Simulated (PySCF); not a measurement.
This PySCF input asks for the NMR shieldings of SMILES C(CBr)#C[SiH2]Br, C₃H₄Br₂Si; the geometry comes from GFN2-xTB.

```python
import basis_set_exchange as bse
import numpy as np
from pyscf import gto, dft
from pyscf.prop import nmr

atoms = """
Br   -3.035857    1.126639   -1.169701
C    -2.204918   -0.108651    0.137949
C    -0.774502   -0.044474    0.054878
C     0.421265    0.053681   -0.062352
Si    2.259065    0.127429   -0.161700
Br    2.996730   -1.318309    1.367177
H    -2.574839   -1.105011   -0.106962
H    -2.562531    0.202934    1.120045
H     2.732642   -0.363287   -1.445632
H     2.751826    1.433704    0.243770
"""
names = dict.fromkeys(["Br", "C", "Si", "H"], "pcSseg-1")
basis = {el: gto.basis.parse(bse.get_basis(n, elements=[el], fmt="nwchem")) for el, n in names.items()}
mol = gto.M(atom=atoms, basis=basis, charge=0, verbose=0)
mf = dft.RKS(mol, xc="PBE0")
mf.grids.level = 2
mf.grids.alignment = dft.numint.BLKSIZE   # the property module wants whole blocks of grid points
mf.conv_tol = 1e-9
mf.kernel()

calc = nmr.RKS(mf)   # GIAO
C = mf.mo_coeff
Co = C[:, mf.mo_occ > 0]
resp = mf.gen_response(singlet=True, hermi=2)
def vind(x):   # induced exchange potential for any number of trial vectors
    d = np.einsum("pi,xij,qj->xpq", C, 2 * x.reshape(-1, C.shape[1], Co.shape[1]), Co, optimize=True)
    return np.einsum("xpq,pi,qj->xij", resp(d - d.transpose(0, 2, 1)), C, Co, optimize=True).ravel()
mo1, _ = nmr.rhf.solve_mo1(calc, with_cphf=vind)
sigma = calc.kernel(mo1)
for i, s in enumerate(sigma):   # ppm
    print("%2d %-2s %9.2f" % (i, mol.atom_pure_symbol(i), np.trace(s) / 3))
```

Problem. What are the results?

Solution. 
```
 0 Br   2068.03
 1 C     156.01
 2 C      72.65
 3 C      92.85
 4 Si    394.34
 5 Br   2721.30
 6 H      27.51
 7 H      27.51
 8 H      26.29
 9 H      26.29
```

These numbers come from an equivalent density-fitted implementation of the same equations, which agrees with the script to about 0.01 ppm for H and up to a few tenths of a ppm for heavy atoms, so last digits may differ.

Relativistic effects, spin–orbit coupling among them, are left out; they matter for Br and for the light atoms bonded to it.

Size and cost of the density-fitted run: 177 basis functions, 46 s wall time on 1 thread of an Arm Neoverse N1, shared host; peak memory 0.77 GiB.
